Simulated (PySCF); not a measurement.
A GIAO shielding run with PySCF 2.14 (density fitting, non-relativistic, gas phase) on SMILES C[C@@H](F)C[SiH]1O[SiH2]O[SiH2]O1, C₃H₁₁FO₃Si₃:

```
{"job": {"kind": "nmr", "xc": "KT2", "basis": "pcSseg-1", "pop": false}, "charge": 0, "multiplicity": 1}
C     -3.490387     0.682164    -0.607235
C     -2.139326     0.540653     0.051482
F     -2.331889     0.078528     1.350670
C     -1.193832    -0.416208    -0.651015
Si     0.326249    -0.816152     0.358054
O      1.447687    -1.551373    -0.638282
Si     3.064131    -1.276660    -0.899244
O      3.468437     0.121131    -0.092927
Si     2.577384     1.185411     0.823763
O      1.021547     0.607735     0.883716
H     -4.130021     1.369348    -0.034670
H     -3.382278     1.076011    -1.628642
H     -3.991116    -0.296459    -0.662722
H     -1.654431     1.528820     0.141997
H     -1.714662    -1.359761    -0.891542
H     -0.857510     0.014668    -1.608904
H      0.067729    -1.707448     1.514733
H      3.866368    -2.404757    -0.357579
H      3.302427    -1.100364    -2.355538
H      3.148887     1.251873     2.193862
H      2.576186     2.523118     0.176071
```

Hardware: 1 thread of an Arm Neoverse V2, shared host. The job also computes ring-centre shieldings.

(1) How large is the calculation?

(2) How long does it take?

(3) And these other runs on the same molecule and hardware: GIAO shielding at PBE0/pcSseg-1?

Results:

(1) 104 electrons, 246 basis functions and 1350 auxiliary functions.

(2) 59 s of wall time, with 16 SCF cycles. Times on a shared host scatter by some tens of per cent.

(3) PBE0/pcSseg-1: 246 functions, 48 s.
